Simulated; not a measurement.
Results of a calculation; reference values are marked as such.
Ra, 88 electrons, occupied as [Rn] 7s1.5 7p0.5 (fractional occupations, a model configuration). Code: a radial shooting solver on a logarithmic mesh with Libxc functionals. Model: scalar-relativistic Kohn-Sham, PBEsol, spin-polarised, spherical densities, finite nucleus; open shells are filled with parallel spins first (spin-orbit coupling, left out, can overturn this in heavy ions); Fermi nuclear charge, rms radius 5.7211 fm.

Radial electron density D(r) = 4 pi r^2 rho(r):

| r (bohr) | D(r) (e/bohr) | spin D(r) |
|---|---|---|
| 0.003027 | 66.77 | 0.000474 |
| 0.003581 | 78.25 | 0.000538 |
| 0.004236 | 90.07 | 0.000593 |
| 0.005011 | 101.6 | 0.000631 |
| 0.00588 | 111.3 | 0.000642 |
| 0.006956 | 119.4 | 0.000618 |
| 0.008228 | 124.3 | 0.000553 |
| 0.009733 | 125.3 | 0.000450 |
| 0.01151 | 122.6 | 0.000327 |
| 0.01362 | 117.5 | 0.000224 |
| 0.01611 | 112.4 | 0.000200 |
| 0.01906 | 110.7 | 0.000322 |
| 0.02255 | 115.4 | 0.000630 |
| 0.02646 | 127.1 | 0.00107 |
| 0.0313 | 144.6 | 0.00154 |
| 0.03702 | 161.7 | 0.00177 |
| 0.0438 | 170.4 | 0.00153 |
| 0.05181 | 165.9 | 0.000798 |
| 0.06129 | 151.1 | 0.0000209 |
| 0.0725 | 137.1 | -0.0000269 |
| 0.08576 | 135.9 | 0.00113 |
| 0.1014 | 148.9 | 0.00286 |
| 0.119 | 161.4 | 0.00348 |
| 0.1408 | 156.7 | 0.00205 |
| 0.1666 | 130.9 | 0.0000823 |
| 0.1971 | 103.6 | 0.000835 |
| 0.2331 | 96.84 | 0.00460 |
| 0.2758 | 108.3 | 0.00659 |
| 0.3262 | 113.5 | 0.00331 |
| 0.3859 | 96.44 | -0.000103 |
| 0.4565 | 67.12 | 0.00422 |
| 0.5357 | 45.71 | 0.0126 |
| 0.6337 | 36.36 | 0.0137 |
| 0.7496 | 32.72 | 0.00417 |
| 0.8867 | 26.91 | 0.000172 |
| 1.049 | 19.02 | 0.0145 |
| 1.241 | 12.68 | 0.0348 |
| 1.468 | 9.122 | 0.0369 |
| 1.736 | 7.029 | 0.0172 |
| 2.054 | 5.103 | 0.00224 |
| 2.41 | 3.299 | 0.0198 |
| 2.851 | 1.843 | 0.0747 |
| 3.373 | 1.028 | 0.143 |
| 3.99 | 0.6783 | 0.198 |
| 4.72 | 0.5146 | 0.219 |
| 5.583 | 0.3746 | 0.195 |
| 6.605 | 0.2314 | 0.139 |
| 7.813 | 0.1162 | 0.0795 |
| 9.242 | 0.04828 | 0.0374 |
| 10.85 | 0.01794 | 0.0154 |
| 12.83 | 0.005314 | 0.00494 |
| 15.18 | 0.001234 | 0.00120 |
| 17.95 | 0.0002085 | 0.000206 |

D(r) has 4 maxima, at r = 0.00935, 0.0452, 0.126, 0.313 bohr, and minima at 0.0185, 0.0798, 0.224 bohr, inside which lie 1.85, 10.90, 30.09 electrons.

The calculation behind this took 0.32 s of wall time on one thread of Arm Neoverse V2. The host was shared, so the time is rough.
